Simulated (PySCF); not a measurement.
C$_{4}$H$_{10}$N (SMILES CC(C)(C)[NH]), doublet, geometry from GFN2-xTB; PySCF with CCSD(T)/STO-3G.

Here is a job for PySCF.
```python
from pyscf import gto, scf, cc

mol = gto.Mole()
mol.atom = '''
    C     0.19015195    1.21024700   -0.90299999
    C     0.03242255    0.04208387    0.08152079
    C     0.52550450   -1.26421204   -0.61543363
    C    -1.44634897   -0.16396132    0.45490665
    N     0.77388566    0.15688990    1.26245358
    H    -0.40178292    1.04011783   -1.79922751
    H    -0.14568609    2.13415615   -0.43541975
    H     1.23304723    1.32920529   -1.19355765
    H     0.43150083   -2.09978383    0.07115875
    H    -0.08013764   -1.44392391   -1.49952948
    H     1.56825145   -1.15958780   -0.90388770
    H    -1.52798287   -0.95846955    1.19019740
    H    -1.84204757    0.74969235    0.89091934
    H    -2.02909234   -0.42089903   -0.42560978
    H     1.56635023    0.78631822    1.15981821
'''
mol.basis = 'sto-3g'
mol.spin = 1
mol.verbose = 4
mol.build()

mf = scf.UHF(mol)
mf.kernel()

mycc = cc.CCSD(mf)
mycc.kernel()
et = mycc.ccsd_t()
print('E(CCSD(T)) = %.10f' % (mycc.e_tot + et))
mf.analyze()
```

### Question
Write the output that PySCF gives for this input, abridged.

### Answer

```
PySCF version 2.14.0

[INPUT] verbose = 4
[INPUT] num. atoms = 15
[INPUT] num. electrons = 41
[INPUT] charge = 0
[INPUT] spin (= nelec alpha-beta = 2S) = 1
[INPUT] symmetry False subgroup None
[INPUT] Mole.unit = angstrom
[INPUT] Symbol           X                Y                Z      unit          X                Y                Z       unit  Magmom
[...]
nuclear repulsion = 190.835055780323
number of shells = 25
number of NR pGTOs = 105
number of NR cGTOs = 35
basis = sto-3g
ecp = {}

******** <class 'pyscf.scf.uhf.UHF'> ********
method = UHF
initial guess = minao
damping factor = 0
level_shift factor = 0
DIIS = <class 'pyscf.scf.diis.CDIIS'>
diis_start_cycle = 1
diis_space = 8
diis_damp = 0
SCF conv_tol = 1e-09
SCF conv_tol_grad = None
SCF max_cycles = 50
direct_scf = True
direct_scf_tol = 1e-13
number electrons alpha = 21  beta = 20
Set gradient conv threshold to 3.16228e-05
init E= -209.813991941073

cycle= 1 E= -209.067214188717  delta_E= 0.747  |g|= 0.283  |ddm|= 3.16
cycle= 2 E= -209.145027076212  delta_E= -0.0778  |g|= 0.102  |ddm|= 0.463
cycle= 3 E= -209.154656231218  delta_E= -0.00963  |g|= 0.0348  |ddm|= 0.162
cycle= 4 E= -209.156666081483  delta_E= -0.00201  |g|= 0.00873  |ddm|= 0.0827
cycle= 5 E= -209.156783521823  delta_E= -0.000117  |g|= 0.00394  |ddm|= 0.0184
cycle= 6 E= -209.156811089354  delta_E= -2.76e-05  |g|= 0.00158  |ddm|= 0.0113
cycle= 7 E= -209.156816446506  delta_E= -5.36e-06  |g|= 0.000502  |ddm|= 0.00601
cycle= 8 E= -209.156817070859  delta_E= -6.24e-07  |g|= 0.000257  |ddm|= 0.00187
cycle= 9 E= -209.156817348503  delta_E= -2.78e-07  |g|= 0.000167  |ddm|= 0.00118
cycle= 10 E= -209.156817515929  delta_E= -1.67e-07  |g|= 0.000103  |ddm|= 0.00105
cycle= 11 E= -209.156817585984  delta_E= -7.01e-08  |g|= 6.65e-05  |ddm|= 0.000714
cycle= 12 E= -209.156817623926  delta_E= -3.79e-08  |g|= 2.02e-05  |ddm|= 0.00082
cycle= 13 E= -209.156817626005  delta_E= -2.08e-09  |g|= 6.61e-06  |ddm|= 0.000188
cycle= 14 E= -209.156817626113  delta_E= -1.09e-10  |g|= 3.41e-06  |ddm|= 2.91e-05
Extra cycle  E= -209.156817626128  delta_E= -1.48e-11  |g|= 2.36e-06  |ddm|= 5.72e-06
converged SCF energy = -209.156817626128  <S^2> = 0.75844157  2S+1 = 2.0084238

******** <class 'pyscf.cc.uccsd.UCCSD'> ********
CC2 = 0
CCSD nocc = (np.int64(21), np.int64(20)), nmo = (35, 35)
max_cycle = 50
direct = 0
conv_tol = 1e-07
conv_tol_normt = 1e-06
diis_space = 6
diis_start_cycle = 0
diis_start_energy_diff = 1e+09
Init t2, MP2 energy = -0.235068642898042
Init E_corr(UCCSD) = -0.235068642902876
cycle = 1  E_corr(UCCSD) = -0.287251631475746  dE = -0.0521829886  norm(t1,t2) = 0.0821847
cycle = 2  E_corr(UCCSD) = -0.303363071844131  dE = -0.0161114404  norm(t1,t2) = 0.031561
cycle = 3  E_corr(UCCSD) = -0.313289199793057  dE = -0.00992612795  norm(t1,t2) = 0.0142552
cycle = 4  E_corr(UCCSD) = -0.313373185428188  dE = -8.39856351e-05  norm(t1,t2) = 0.00318107
cycle = 5  E_corr(UCCSD) = -0.313382122487301  dE = -8.93705911e-06  norm(t1,t2) = 0.00123844
cycle = 6  E_corr(UCCSD) = -0.313406051499644  dE = -2.39290123e-05  norm(t1,t2) = 0.000575461
cycle = 7  E_corr(UCCSD) = -0.313401457569347  dE = 4.5939303e-06  norm(t1,t2) = 0.000191605
cycle = 8  E_corr(UCCSD) = -0.313401850179787  dE = -3.9261044e-07  norm(t1,t2) = 6.48145e-05
cycle = 9  E_corr(UCCSD) = -0.313402407693935  dE = -5.57514148e-07  norm(t1,t2) = 3.10806e-05
cycle = 10  E_corr(UCCSD) = -0.313402551376975  dE = -1.4368304e-07  norm(t1,t2) = 1.54377e-05
cycle = 11  E_corr(UCCSD) = -0.313402067745202  dE = 4.83631773e-07  norm(t1,t2) = 8.15463e-06
cycle = 12  E_corr(UCCSD) = -0.313401589511667  dE = 4.78233534e-07  norm(t1,t2) = 5.757e-06
cycle = 13  E_corr(UCCSD) = -0.313401439937082  dE = 1.49574586e-07  norm(t1,t2) = 3.7904e-06
cycle = 14  E_corr(UCCSD) = -0.313401575239681  dE = -1.35302599e-07  norm(t1,t2) = 2.23518e-06
cycle = 15  E_corr(UCCSD) = -0.313401646980073  dE = -7.17403927e-08  norm(t1,t2) = 1.01045e-06
cycle = 16  E_corr(UCCSD) = -0.313401650390546  dE = -3.41047268e-09  norm(t1,t2) = 4.18862e-07
UCCSD converged
E(UCCSD) = -209.4702192765188  E_corr = -0.313401650390546
UCCSD(T) correction = -0.00214837036668735
E(CCSD(T)) = -209.4723676469
**** SCF Summaries ****
Total Energy =                        -209.156817626128230
Nuclear Repulsion Energy =             190.835055780323302
One-electron Energy =                 -661.362694641978919
Two-electron Energy =                  261.370821235527387
Two-electron Coulomb Energy =          292.460569106210414
DFT Exchange-Correlation Energy =      -31.089747870683027
**** MO energy ****
                             alpha | beta                alpha | beta
[...]
To work with the spin densities directly, `use mulliken_meta_spin()` only printing them here.

 ** Mulliken spin pop alpha/beta on meta-lowdin orthogonal AOs **
 ** Mulliken Spin Density (per AO)  **
spin_pop of  0 C 1s       -0.00000
spin_pop of  0 C 2s        0.00289
spin_pop of  0 C 2px       0.00164
spin_pop of  0 C 2py       0.00553
spin_pop of  0 C 2pz       0.00613
spin_pop of  1 C 1s        0.00000
spin_pop of  1 C 2s       -0.01771
spin_pop of  1 C 2px      -0.02719
spin_pop of  1 C 2py      -0.02704
spin_pop of  1 C 2pz      -0.03529
spin_pop of  2 C 1s       -0.00000
spin_pop of  2 C 2s        0.01495
spin_pop of  2 C 2px       0.00775
spin_pop of  2 C 2py       0.03668
spin_pop of  2 C 2pz       0.01435
spin_pop of  3 C 1s       -0.00000
spin_pop of  3 C 2s        0.00549
spin_pop of  3 C 2px       0.01750
spin_pop of  3 C 2py       0.00310
spin_pop of  3 C 2pz       0.00282
spin_pop of  4 N 1s       -0.00002
spin_pop of  4 N 2s        0.04489
spin_pop of  4 N 2px       0.33848
spin_pop of  4 N 2py       0.56855
spin_pop of  4 N 2pz       0.11134
spin_pop of  5 H 1s       -0.00209
spin_pop of  6 H 1s       -0.00172
spin_pop of  7 H 1s       -0.00140
spin_pop of  8 H 1s       -0.00473
spin_pop of  9 H 1s        0.00097
spin_pop of  10 H 1s       -0.00491
spin_pop of  11 H 1s       -0.00204
spin_pop of  12 H 1s       -0.00257
spin_pop of  13 H 1s       -0.00163
spin_pop of  14 H 1s       -0.05476
 ** Mulliken Spin Density (per atom)  **
spin density of  0 C =      0.01619
spin density of  1 C =     -0.10722
spin density of  2 C =      0.07373
spin density of  3 C =      0.02891
spin density of  4 N =      1.06325
spin density of  5 H =     -0.00209
spin density of  6 H =     -0.00172
spin density of  7 H =     -0.00140
spin density of  8 H =     -0.00473
spin density of  9 H =      0.00097
spin density of  10 H =     -0.00491
spin density of  11 H =     -0.00204
spin density of  12 H =     -0.00257
spin density of  13 H =     -0.00163
spin density of  14 H =     -0.05476
 ** Mulliken pop alpha/beta on meta-lowdin orthogonal AOs **
 ** Mulliken pop       alpha | beta **
[...]
In total            21.00000 | 20.00000
 ** Mulliken atomic charges   ( Nelec_alpha | Nelec_beta ) **
charge of  0C =     -0.11604  (     3.06612      3.04993 )
charge of  1C =      0.10037  (     2.89621      3.00342 )
charge of  2C =     -0.10300  (     3.08836      3.01463 )
charge of  3C =     -0.10382  (     3.06637      3.03746 )
charge of  4N =     -0.17752  (     4.12039      3.05713 )
charge of  5H =      0.03697  (     0.48047      0.48256 )
charge of  6H =      0.03255  (     0.48286      0.48459 )
charge of  7H =      0.03051  (     0.48405      0.48545 )
charge of  8H =      0.04014  (     0.47756      0.48229 )
charge of  9H =      0.03486  (     0.48306      0.48208 )
charge of  10H =      0.03082  (     0.48214      0.48704 )
charge of  11H =      0.04134  (     0.47831      0.48035 )
charge of  12H =      0.03253  (     0.48245      0.48502 )
charge of  13H =      0.03217  (     0.48310      0.48473 )
charge of  14H =      0.08811  (     0.42856      0.48333 )
Dipole moment(X, Y, Z, Debye):  0.22134,  0.64794, -1.44121
```
